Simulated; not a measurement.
**Two structures, one formula**

The two ends of one reaction step of CH6BrFSi, closed shell (PBE0-D4/def2-TZVP).

A:

Si1  (-0.659, -0.862, -0.312)
Br2  (1.421, -1.684, -0.595)
H3  (-1.461, -1.450, -1.410)
H4  (-1.124, -1.380, 0.995)
C5  (-0.596, 0.988, -0.371)
H6  (2.104, -0.198, 1.101)
F7  (2.086, 0.488, 1.732)
H8  (-1.604, 1.393, -0.236)
H9  (0.044, 1.372, 0.426)
H10  (-0.209, 1.334, -1.331)
(Å)

B:

```
10
angstrom
Si -0.8563 -0.5904 0.5956
Br 3.3466 -0.0822 -0.7885
H -1.8229 -1.5321 -0.0199
H -1.2735 -0.2622 1.9805
C -0.6018 0.9242 -0.4357
H 2.3272 -0.7999 -0.0951
F 0.5472 -1.3851 0.7145
H -1.5434 1.4738 -0.5247
H 0.1392 1.5887 0.0143
H -0.2624 0.6652 -1.4410
```

Basis: def2-TZVPP; cores frozen in the correlated methods. Filled d shells of the heavier atoms are correlated. The def2 sets are not built for correlating such inner shells, so the correlated values are less sure here. B3LYP uses VWN-RPA correlation.

Task: Which structure is lower at CCSD(T), and by how much? (Judge from chemistry; the value comes from the calculation.)

Result: By the calculation: B, by 8.29 kcal/mol (electronic energy, against the other). By their contacts, A is a complex of CH₅BrSi ([CH3][SiH2][Br]) + HF and B is a complex of CH₅FSi ([CH3][SiH2][F]) + HBr.

All methods give the same order:

```tsv
method	E(B) − E(A) (kcal/mol)
SPW92	-5.06
PBE-D4	-4.98
BLYP-D4	-8.34
r2SCAN-D4	-7.49
B97M-V	-9.67
PBE0-D4	-5.21
B3LYP-D4	-8.41
r2SCAN0-D4	-7.01
BHLYP-D4	-8.99
CAM-B3LYP-D4	-9.98
wB97X-V	-7.97
wB97M-V	-7.55
B2PLYP	-8.99
PBE-QIDH	-6.17
RPA on PBE	-9.60
HF	-11.78
MP2	-6.96
CCSD	-8.94
CCSD(T)	-8.29
```

The T1 diagnostic stays at or below 0.009.

Labels in which every atom is bracketed show which atoms are joined, not bond orders.

For scale, one of the runs: CCSD(T)/def2-TZVPP, 236 basis functions, launched by `dft run in.yaml --threads 8 --pin off --events-out ev --progress --plain --max-ram 19148MiB`. The run took 82 s on 8 CPU threads of an Arm Neoverse V2 (shared host), with 4.4 GiB of host memory at its peak.
